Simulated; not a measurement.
All-electron atom: Hs in [Rn] 5f14 6d6 7s2. Method: non-relativistic Kohn-Sham, Slater X-alpha with alpha = 0.637, spin-polarised, spherical densities, point nucleus; open shells are filled with parallel spins first (spin-orbit coupling, left out, can overturn this in heavy ions); relativity is left out, which matters for an element this heavy; computed with a radial shooting solver on a logarithmic mesh with Libxc functionals.

Radial electron density D(r) = 4 pi r^2 rho(r):

r (bohr),D(r) (e/bohr),spin D(r)
0.002013,30.10,0.0000159
0.002794,49.03,0.0000217
0.003879,74.87,0.0000196
0.005342,104.0,-0.0000131
0.007415,129.9,-0.000131
0.01029,141.2,-0.000396
0.01418,136.0,-0.000627
0.01968,134.1,0.000710
0.02732,162.6,0.00980
0.03762,201.5,0.0397
0.05222,198.5,0.100
0.0725,182.7,0.139
0.1006,207.7,0.0520
0.1386,180.4,-0.0110
0.1924,152.9,0.196
0.2671,155.6,0.126
0.3678,78.38,0.0699
0.5106,67.90,0.514
0.7088,54.53,0.00998
0.9761,25.22,0.605
1.355,14.59,2.41
1.881,6.662,2.36
2.611,2.466,1.09
3.596,1.010,0.251
4.992,0.3310,-0.00991
6.929,0.06177,-0.0172
9.543,0.005376,-0.00265
13.25,0.0001488,-0.000102

D(r) has 5 maxima, at r = 0.0106, 0.0431, 0.106, 0.237, 0.558 bohr, and minima at 0.0176, 0.0691, 0.180, 0.439 bohr, inside which lie 1.89, 11.35, 31.78, 62.02 electrons.

Cost: the calculation behind this took 0.43 s (wall time) on one thread (processor not recorded).
